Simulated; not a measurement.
Results of a calculation; reference values are marked as such.
Question: The nobelium ion No+, [Rn] 5f14 7s1. Code: a radial shooting solver on a logarithmic mesh with Libxc functionals. Model: non-relativistic Kohn-Sham, exchange-only LDA, spin-polarised, spherical densities, point nucleus. Every spin shell is full or empty, so the densities are truly spherical. Functionals are evaluated on that one density, not self-consistently. Rank these orbital-free kinetic functionals by their error against the exact value of the orbitals, and give that value: Thomas-Fermi, von Weizsacker, TF + vW, TF + vW/5, LC94, APBEK, Perdew 92, Thakkar, LKT, DePristo-Kress, Ernzerhof.

Answer: Exact: 32772.1 hartree. From best to worst, with 100 (|E| - |E exact|)/|E exact| (equal figures are ties): LC94 +0.04, APBEK +0.05, DePristo-Kress -0.20, Ernzerhof -0.45, Perdew 92 -0.63, Thakkar -0.84, TF + vW/5 +2.26, Thomas-Fermi -4.26, LKT +14.52, TF + vW +28.33, von Weizsacker -67.41.

Timing: the run behind this took 0.33 s (wall time) on one thread (processor not recorded).
